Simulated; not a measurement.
Reactions of `CBCF`.

Gas-phase electronic energies from the program, PBE0-D4/def2-TZVP geometries. CCSD(T)/CBS is the MP2 limit (def2-TZVPP, def2-QZVPP) plus CCSD(T) − MP2 in def2-TZVPP, frozen cores. This one scheme is used for every species. For Se outer-core shells are correlated without core-valence functions, which leaves a few kJ/mol of doubt a bond. Scalar relativity is left out up to krypton. One conformer a species, not always the lowest.

(1) Order these by ΔE at CCSD(T)/CBS, lowest first. (An estimate is asked.)
A. `CBCF` + CH₃SH → `CBCSC` + H–F
B. `CBCF` + `CCCO` → `CCCOCF` + `BC`
C. `CBCF` + NH₃ → `NBCF` + CH₄
D. `CBCF` + fluoromethane → `FCBCF` + CH₄
E. `CBCF` + H–F → `FBCF` + CH₄
F. `CBCF` + `NBO` → `NBOCF` + `BC`
G. `CBCF` → `BC` + `[CH]F`
H. `CBCF` + `NC=[Se]` → `CBNC=[Se]` + fluoromethane

Largest T1 diagnostic: 0.018, for `[CH]F`.

Results:

(1) C (-146.7 kJ/mol), E (-135.5 kJ/mol), H (-119.4 kJ/mol), A (-62.0 kJ/mol), D (-2.1 kJ/mol), B (+39.1 kJ/mol), F (+54.9 kJ/mol), G (+404.9 kJ/mol).

Wall times of runs on species here: PBE0-D4/def2-TZVP vibrational analysis (16 runs), 1.2 s to 7.5 min each. They ran on 2 to 4 threads of various AMD EPYC, Arm Neoverse and Intel Xeon processors (where recorded). Some shared hosts; development build.
